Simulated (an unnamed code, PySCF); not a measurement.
HCl3Si, triplet, at a GFN2-xTB geometry (a higher spin typed on purpose: for a closed-shell molecule this is an excited state), with bond 5-1 at 2.4 times its length. Base run: CASSCF(4,5)/6-31G (PySCF).

The PySCF input:
```python
from pyscf import gto, scf, mcscf
import numpy

mol = gto.M(
    atom='''
Si   -0.01373600    0.00808942   -0.23684390
Cl   -1.34272128   -1.61063559    0.06206999
Cl   -0.71511459    1.96663435    0.14785322
Cl    2.06462698   -0.35999819   -0.09282695
H     0.20368247   -0.11995291    3.51200926
''',
    basis='6-31g',
    spin=2,
    verbose=4,
)

mf = scf.ROHF(mol)
mf.kernel()
mc = mcscf.CASSCF(mf, 5, 4)
mc.fix_spin_(ss=2.0)
mc.kernel()
occ = numpy.linalg.eigvalsh(mc.fcisolver.make_rdm1(mc.ci, mc.ncas, mc.nelecas))[::-1]
ss = mc.fcisolver.spin_square(mc.ci, mc.ncas, mc.nelecas)[0]
print('natural occupations', occ.round(4), ' <S^2>', round(ss, 4))
```

Programs used: unnamed code, PySCF; a row that names a program was run with it.

The base run was repeated with changes; each row names its change, and settings that it needs were set with it.

```tsv
change	ΔE vs base (kcal/mol)	natural occupations	<S^2> of the state
base	0.000	1.98 1.00 1.00 0.02 0.00	2.00
active space = 6 electrons, 7 orbitals	___	___	2.00
state_average = 2 states	4.17	-	-
solver = newton	0.000	1.98 1.00 1.00 0.02 0.00	2.00
fix_spin_ = off	0.000	1.98 1.00 1.00 0.02 0.00	2.00
orbitals = fixed (CASCI); correction = SC-NEVPT2	-103.7	2.00 1.00 1.00 0.00 0.00	2.00
orbitals = fixed (CASCI)	___	2.00 1.00 1.00 0.00 0.00	2.00
active space = 8 electrons, 6 orbitals	-1.21	2.00 2.00 1.97 1.00 1.00 0.03	2.00
correction = SC-NEVPT2	-103.9	1.98 1.00 1.00 0.02 0.00	2.00
active space = 8 electrons, 9 orbitals	___	___	2.00
code = unnamed	0.014	-	-
```

Problem. Complete the blanks.

Solution. 
- active space = 6 electrons, 7 orbitals, ΔE vs base (kcal/mol): -7.19
- active space = 6 electrons, 7 orbitals, natural occupations: 1.99 1.97 1.00 1.00 0.03 0.01 0.00
- orbitals = fixed (CASCI), ΔE vs base (kcal/mol): 8.06
- active space = 8 electrons, 9 orbitals, ΔE vs base (kcal/mol): -16.26
- active space = 8 electrons, 9 orbitals, natural occupations: 1.99 1.97 1.97 1.00 1.00 0.04 0.02 0.01 0.00

Active orbitals are taken around the Fermi level unless the row says otherwise; CASSCF can end in different local minima, and two programs can end on different orbitals. State-averaged rows give the lowest state.

Open shells are given as the SCF converged; they aren't shown to be the lowest states, and a large step between rows can be another state.
